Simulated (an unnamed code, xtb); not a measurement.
# Two isomers of C2H9FSi2

Structure X is `C[Si](C)(F)[SiH3]`, a singlet and structure Y is `C[Si@@H](F)C[SiH3]`, a singlet. Both are isolated molecules in the gas phase, relaxed with PBE0-D3(BJ)/def2-SVP; each stands in its lowest conformer found.

Problem. Estimate which is lower in electronic energy at CCSD(T)/def2-SVP + ΔMP2/def2-TZVPP, and by roughly how much.

Solution. The CCSD(T)/def2-SVP + ΔMP2/def2-TZVPP calculation puts structure Y lower, by 3.4 kcal/mol.

The same difference at several levels:

```csv
level,geometry,E(Y) − E(X) (kcal/mol),departure from the last row (kcal/mol),"job, with rough time for the two"
GFN2-xTB,GFN2-xTB,−6.7,−3.3,optimisation
HF/STO-3G,GFN2-xTB,+3.1,+6.5,"single point, 0.98 s"
r2SCAN-D4/def2-SVP,GFN2-xTB,−1.8,+1.5,"single point, 7.8 s"
PBE0-D3(BJ)/def2-SVP,PBE0-D3(BJ)/def2-SVP,−0.4,+3.0,"optimisation, 89 s"
HF/def2-SVP,PBE0-D3(BJ)/def2-SVP,−4.1,−0.7,part of the CCSD(T) run
MP2/def2-SVP,PBE0-D3(BJ)/def2-SVP,−4.1,−0.8,part of the CCSD(T) run
CCSD(T)/def2-SVP,PBE0-D3(BJ)/def2-SVP,−2.8,+0.5,single point
CCSD(T)/def2-SVP + ΔMP2/def2-TZVPP,PBE0-D3(BJ)/def2-SVP,−3.4,,"single point, 81 s"
```

As drawn, Y has 1 C–Si, 1 Si–H in place of 1 Si–Si, 1 C–H.

HF/STO-3G puts the two in the other order. PBE0-D3(BJ)/def2-SVP finds them nearly level. The largest departure from CCSD(T)/def2-SVP + ΔMP2/def2-TZVPP is that of HF/STO-3G, 6.5 kcal/mol. A small imaginary or near-zero mode remains, so no thermal terms are given. The last row adds to CCSD(T) the change of the MP2 difference between the two basis sets, here −0.5 kcal/mol.

The correlated steps freeze 13 core orbitals. Run with the unnamed code, xtb 6.7.1; the last row on 2 threads of AMD EPYC 7R43 64-Core Processor (Zen 3) on a shared host.

Wall-clock times with 14 atoms in the input: unnamed code (10 runs), 0.43 to 51 s each. They ran on 2 threads of AMD EPYC 7R43 (Zen 3). The machines were shared, and the unnamed code was a development build.
